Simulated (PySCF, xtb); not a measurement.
Al(H)(OH)2(NH3) (AlH6NO2), SMILES N.[OH][AlH][OH] (of its parts, which are bonded in the computed structure), neutral, multiplicity 1.

GFN2-xTB in xtb 6.7.1 at its own geometry gives an orbital gap of 7.93 eV and a dipole moment of 4.89 D.

Geometry: B3LYP-D3(BJ)/def2-SVP. One conformer was computed; it need not be the lowest.

What does PBE/def2-TZVP run with PySCF give? (The exact figures need the calculation; the answer reports its results.)

gap 5.30 eV (levels -5.89 and -0.59 eV), dipole 2.77 D.
